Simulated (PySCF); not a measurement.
Level of theory: PBE-D3(BJ)/def2-TZVP // PBE-D3(BJ)/def2-SVP in PySCF. Gas-phase values, no solvent. One relaxed conformer stands for a flexible species; it need not be the lowest. Excitations are Tamm–Dancoff values on a coarser integration grid. The basis has no diffuse functions, so Rydberg states are missing or too high.

Reference species: [Ga(Cl)3(N(CH3)3)] (neutral, multiplicity 1).

```json
{
  "HOMO": "-7.10 eV",
  "HOMO–LUMO gap": "5.56 eV",
  "S1 oscillator strength": "0.000",
  "S1–T1 gap (TDA)": "0.29 eV"
}
```

After one change: the HOMO falls by 0.42 eV; the HOMO–LUMO gap falls by 0.29 eV; the S1 oscillator strength is nearly the same; the S1–T1 gap (TDA) is nearly the same.

Question: Which change was made? The new species is one of these.
A. [Ga(Cl)3(H2O)]
B. [Ga(Cl)3(pyridine)]
C. [Ga(Cl)3(O(CH3)2)]
D. [Ga(Cl)3(CH3CN)]

Answer: A, [Ga(Cl)3(H2O)]
